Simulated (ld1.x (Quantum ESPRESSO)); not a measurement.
## Pseudopotential generation for ruthenium: PAW, PBE, fully relativistic.

Input for ld1.x (Quantum ESPRESSO) 7.5:

```
&input
   title='Ru', zed=44., rel=2, dft='PBE', iswitch=3,
   config='[Kr] 4d7 5s1 5p0', rel_dist='average',
   nld=5, rlderiv=1.95, eminld=-8.0, emaxld=5.0, deld=0.04
 /
 &inputp
   pseudotype=3, lpaw=.true., tm=.true., lloc=-1, rcloc=1.25,
   nlcc=.true., new_core_ps=.true.,
   which_augfun='BESSEL', rmatch_augfun=1.10,
   file_pseudopw='Ru.UPF', file_wfcaegen='ae.wfc', file_wfcncgen='nc.wfc', file_beta='beta', file_chi='chi', file_wfcusgen='us.wfc'
 /
6
4S  1  0   2.00   0.00  1.35  1.50  0.0
5S  2  0   1.00   0.00  1.35  1.50  0.0
4P  2  1   6.00   0.00  1.50  1.80  0.0
5P  3  1   0.00   0.00  1.50  1.80  0.0
4D  3  2   7.00   0.00  1.40  1.55  0.0
4D  3  2   0.00   2.85  1.40  1.55  0.0
 &test
   configts(1)='4s2 4p6 4d7 5s1 5p0'
 /
```

Command:

```bash
ld1.x < Ru.in > Ru.out
```

Output (shortened: banner, matrices, multipoles, cross overlaps and the repeated all-electron block are left out):

```
Program LD1 v.7.5
     --------------------------- All-electron run ----------------------------

     Ru
     dirac relativistic calculation

     atomic number is 44.00
     dft =PBE   lsd =0 sic =0 latt =0  beta=0.20 tr2=1.0E-14
     Exchange-correlation= PBE
                           (   1   4   3   4   0   0   0)
     mesh =1233 r(mesh) = 101.06970 a.u. xmin = -7.00 dx = 0.01250
     1 Ry =  13.60569312 eV, c = 137.03599908

     n l j   nl                  e(Ry)          e(Ha)          e(eV)
     Spin orbit split results
     1 0 0.5 1S 1( 2.00)     -1611.5423      -805.7711    -21926.1494
     2 0 0.5 2S 1( 2.00)      -231.6535      -115.8268     -3151.8065
     2 1 0.5 2P 1( 2.00)      -214.0448      -107.0224     -2912.2275
     2 1 1.5 2P 1( 4.00)      -204.4220      -102.2110     -2781.3025
     3 0 0.5 3S 1( 2.00)       -40.7966       -20.3983      -555.0661
     3 1 0.5 3P 1( 2.00)       -33.9664       -16.9832      -462.1366
     3 1 1.5 3P 1( 4.00)       -32.3337       -16.1669      -439.9230
     4 0 0.5 4S 1( 2.00)        -5.6101        -2.8051       -76.3299
     4 1 0.5 4P 1( 2.00)        -3.5804        -1.7902       -48.7133
     4 1 1.5 4P 1( 4.00)        -3.3320        -1.6660       -45.3346
     3 2 1.5 3D 1( 4.00)       -20.2481       -10.1241      -275.4900
     3 2 2.5 3D 1( 6.00)       -19.9301        -9.9650      -271.1624
     4 2 1.5 4D 1( 2.80)        -0.3967        -0.1984        -5.3979
     4 2 2.5 4D 1( 4.20)        -0.3731        -0.1865        -5.0762
     5 0 0.5 5S 1( 1.00)        -0.3116        -0.1558        -4.2397
     5 1 0.5 5P 1( 0.00)        -0.0723        -0.0361        -0.9835
     5 1 1.5 5P 1( 0.00)        -0.0648        -0.0324        -0.8817
     Averaged results
     1 0     1S 1( 2.00)     -1611.5423      -805.7711    -21926.1494
     2 0     2S 1( 2.00)      -231.6535      -115.8268     -3151.8065
     2 1     2P 1( 6.00)      -207.6296      -103.8148     -2824.9442
     3 0     3S 1( 2.00)       -40.7966       -20.3983      -555.0661
     3 1     3P 1( 6.00)       -32.8780       -16.4390      -447.3275
     4 0     4S 1( 2.00)        -5.6101        -2.8051       -76.3299
     4 1     4P 1( 6.00)        -3.4148        -1.7074       -46.4608
     3 2     3D 1(10.00)       -20.0573       -10.0286      -272.8934
     4 2     4D 1( 7.00)        -0.3826        -0.1913        -5.2049
     5 0     5S 1( 1.00)        -0.3116        -0.1558        -4.2397
     5 1     5P 1( 0.00)        -0.0673        -0.0336        -0.9156

     final scf error:  5.0E-15 reached in  26 iterations

     Etot =   -9063.085871 Ry,   -4531.542936 Ha, -123309.565114 eV

     Ekin =    9431.349920 Ry,    4715.674960 Ha,  128320.052744 eV
     Encl =  -21925.106992 Ry,  -10962.553496 Ha, -298306.277426 eV
     Eh   =    3697.973749 Ry,    1848.986875 Ha,   50313.496006 eV
     Exc  =    -267.302548 Ry,    -133.651274 Ha,   -3636.836438 eV

     normalization and overlap integrals

     s(1S/1S) =  1.000000  <r> =   0.0334  <r2> =    0.0015  r(max) =   0.0216
     s(2S/2S) =  1.000000  <r> =   0.1453  <r2> =    0.0250  r(max) =   0.1229
     s(2P/2P) =  1.000000  <r> =   0.1236  <r2> =    0.0188  r(max) =   0.0957
     s(2P/2P) =  1.000000  <r> =   0.1284  <r2> =    0.0201  r(max) =   0.0993
     s(3S/3S) =  1.000000  <r> =   0.4024  <r2> =    0.1855  r(max) =   0.3600
     s(3P/3P) =  1.000000  <r> =   0.3956  <r2> =    0.1822  r(max) =   0.3467
     s(3P/3P) =  1.000000  <r> =   0.4063  <r2> =    0.1920  r(max) =   0.3600
     s(4S/4S) =  1.000000  <r> =   1.0190  <r2> =    1.1775  r(max) =   0.9193
     s(4P/4P) =  1.000000  <r> =   1.1075  <r2> =    1.4077  r(max) =   0.9664
     s(4P/4P) =  1.000000  <r> =   1.1387  <r2> =    1.4888  r(max) =   0.9909
     s(3D/3D) =  1.000000  <r> =   0.3821  <r2> =    0.1749  r(max) =   0.2984
     s(3D/3D) =  1.000000  <r> =   0.3856  <r2> =    0.1780  r(max) =   0.3022
     s(4D/4D) =  1.000000  <r> =   1.6853  <r2> =    3.5641  r(max) =   1.2102
     s(4D/4D) =  1.000000  <r> =   1.7140  <r2> =    3.6972  r(max) =   1.2255
     s(5S/5S) =  1.000000  <r> =   3.3897  <r2> =   13.3312  r(max) =   2.7273
     s(5P/5P) =  1.000000  <r> =   5.1717  <r2> =   32.1536  r(max) =   3.8221
     s(5P/5P) =  1.000000  <r> =   5.3850  <r2> =   34.8652  r(max) =   4.0181

     ------------------------ End of All-electron run ------------------------

     --------------------- Generating PAW atomic setup --------------------

      Generating local potential from pseudized AE potential:
      Matching radius rcloc =   1.2500

      Local pseudo, rcloc= 1.241 Estimated cut-off energy=    16.32 Ry

      Computing core charge for nlcc:

       r > 0.66 : true rho core
      Core charge pseudized with two Bessel functions
      Integrated core pseudo-charge :  16.35

     Fully relativistic calculation: |psi|^2

     Wfc 4S LC norm =  0.99965349 SC norm =  0.00034616 missing  0.00000035
     Speed at rcutus      0.823 a.u.,  v/c =  0.006004,  (v/c)^2 = -0.00003605

     Wfc 5S LC norm =  0.99996767 SC norm =  0.00002961 missing  0.00000271
     Speed at rcutus      0.412 a.u.,  v/c =  0.003009,  (v/c)^2 =  0.00000906

     Wfc 4P LC norm =  0.99970511 SC norm =  0.00029458 missing  0.00000030
     Speed at rcutus      0.505 a.u.,  v/c =  0.003683,  (v/c)^2 = -0.00001357

     Wfc 4P LC norm =  0.99971873 SC norm =  0.00027999 missing  0.00000128
     Speed at rcutus      0.484 a.u.,  v/c =  0.003530,  (v/c)^2 = -0.00001246

     Wfc 5P LC norm =  0.99998714 SC norm =  0.00001149 missing  0.00000137
     Speed at rcutus      0.255 a.u.,  v/c =  0.001857,  (v/c)^2 =  0.00000345

     Wfc 5P LC norm =  0.99998825 SC norm =  0.00000895 missing  0.00000280
     Speed at rcutus      0.218 a.u.,  v/c =  0.001588,  (v/c)^2 =  0.00000252

     Wfc 4D LC norm =  0.99985506 SC norm =  0.00014488 missing  0.00000006
     Speed at rcutus      1.290 a.u.,  v/c =  0.009410,  (v/c)^2 =  0.00008855

     Wfc 4D LC norm =  0.99985889 SC norm =  0.00013340 missing  0.00000771
     Speed at rcutus      1.292 a.u.,  v/c =  0.009430,  (v/c)^2 =  0.00008892
      Wfc-us  4S rcutus= 1.516  Estimated cut-off energy=    23.41 Ry
      Wfc-us  5S rcutus= 1.516  Estimated cut-off energy=    45.91 Ry
      Wfc-us  4P rcutus= 1.805  Estimated cut-off energy=    26.27 Ry
      Wfc-us  4P rcutus= 1.805  Estimated cut-off energy=    26.12 Ry
      Wfc-us  5P rcutus= 1.805  Estimated cut-off energy=    48.68 Ry
      Wfc-us  5P rcutus= 1.805  Estimated cut-off energy=    48.11 Ry
      Wfc-us  4D rcutus= 1.554  Estimated cut-off energy=    47.09 Ry
      Wfc-us  4D rcutus= 1.554  Estimated cut-off energy=    47.03 Ry
      Wfc-us  4D rcutus= 1.554  Estimated cut-off energy=    67.07 Ry
      Wfc-us  4D rcutus= 1.554  Estimated cut-off energy=    66.18 Ry

     Required augmentation: BESSEL   radius:    1.100000
     Suggested rho cutoff for augmentation:  80.75 Ry

     Estimated PAW energy = -431.519580 Ryd

     ------------------- End of pseudopotential generation -------------------

     Computing logarithmic derivative in   1.95831
     Computing logarithmic derivative in   1.95831
     Computing the partial wave expansion
     R is outside the sphere for l=    0 j= 0.50
     R is outside the sphere for l=    0 j= 0.50
     R is outside the sphere for l=    1 j= 0.50
     R is outside the sphere for l=    1 j= 0.50
     R is outside the sphere for l=    1 j= 1.50
     R is outside the sphere for l=    1 j= 1.50
     R is outside the sphere for l=    2 j= 1.50
     R is outside the sphere for l=    2 j= 1.50
     R is outside the sphere for l=    2 j= 2.50
     R is outside the sphere for l=    2 j= 2.50

     ---------------------- Testing the pseudopotential ----------------------

     Ru
     dirac relativistic calculation

     atomic number is 44.00   valence charge is 16.00
     dft = SLA  PW   PBX  PBC   lsd =0 sic =0 latt =0  beta=0.20 tr2=1.0E-14
     mesh =1233 r(mesh) = 101.06970 xmin = -7.00 dx = 0.01250

     n l  j  nl             e AE (Ry)       e PS (Ry)    De AE-PS (Ry)
     1 0 0.5 4S   1( 2.00)       -5.61015       -5.61015       -0.00000
     2 1 0.5 4P   1( 2.00)       -3.58036       -3.58036        0.00000
     2 1 1.5 4P   1( 4.00)       -3.33203       -3.33203        0.00000
     3 2 1.5 4D   1( 2.80)       -0.39674       -0.39673       -0.00001
     3 2 2.5 4D   1( 4.20)       -0.37309       -0.37311        0.00001
     2 0 0.5 5S   1( 1.00)       -0.31161       -0.31161       -0.00000
     3 1 0.5 5P   1( 0.00)       -0.07229       -0.07229       -0.00000
     3 1 1.5 5P   1( 0.00)       -0.06480       -0.06480        0.00000

     eps = 4.6E-16  iter =  8

     Etot =   -9063.085871 Ry,   -4531.542936 Ha, -123309.565114 eV
     Etotps =  -431.519557 Ry,    -215.759779 Ha,   -5871.122676 eV

     Ekin =     263.104829 Ry,     131.552415 Ha,    3579.723565 eV
     Encl =    -588.616061 Ry,    -294.308031 Ha,   -8008.529496 eV
     Ehrt =     161.294294 Ry,      80.647147 Ha,    2194.520669 eV
     Ecxc =    -267.302620 Ry,    -133.651310 Ha,   -3636.837414 eV
     (Ecc =     -69.000974 Ry,     -34.500487 Ha,    -938.806076 eV)

     ---------------------- End of pseudopotential test ----------------------
```

Generation and configuration tests took about 3 s on one core of a shared server CPU.
